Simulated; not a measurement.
Born–Oppenheimer molecular dynamics of FH₃HfO₃ (8 atoms, charge 0, multiplicity 1). It starts at the highest image of a converged band. Of that band: Neighbouring images differ by up to 1.5 eV, so the band resolves the path poorly. A vibrational analysis at the climbing image gives one clearly imaginary mode, 119i cm⁻¹: a first-order saddle point.

The calculation used an electronic-structure code, UKS PBE-D4/def2-SVP.

```
ensemble                      : NVE (velocity Verlet)
time step                     : 0.5 fs
steps asked                   : 200
starting velocities drawn for : 300 K
seed                          : 7268
```

First frame:

```xyz
8
Properties=species:S:1:pos:R:3
Hf -0.953 0.703 0.213
F 0.942 -1.414 -0.613
O -0.941 -0.055 -1.438
H 0.225 -1.024 -1.177
O 0.539 1.964 0.338
O -0.811 -0.735 1.533
H 1.349 2.128 -0.172
H -0.348 -1.567 1.315
```

**Question.** How far do the bonds stretch over the last three quarters of this one trajectory? (Pairs bonded in most of those frames.)

**Answer.** 
```
  bond  mean (Å)  spread (Å)  shortest  longest
Hf1–O3     1.816       0.006      1.81     1.83
Hf1–O5     1.950       0.023      1.92     1.99
Hf1–O6     1.942       0.011      1.93     1.96
Hf1–H8     2.499       0.062      2.40     2.61
 F2–H4     0.995       0.013      0.97     1.01
 O5–H7     0.977       0.037      0.92     1.03
 O6–H8     0.993       0.021      0.96     1.03
```

Mean temperature of the second half: 243 K. The conserved energy stayed within 0.37 meV per atom of its start (net change 0.19 meV per atom), so the integration is sound. A run of 0.1 ps of so small a system gives no equilibrium averages. The orbitals stay closed-shell, which can raise the energy where a bond breaks towards radicals; this wasn't checked here.

Run time: 11 min on 4 threads of Arm Neoverse N1 (shared host), peak memory 0.2 GiB.
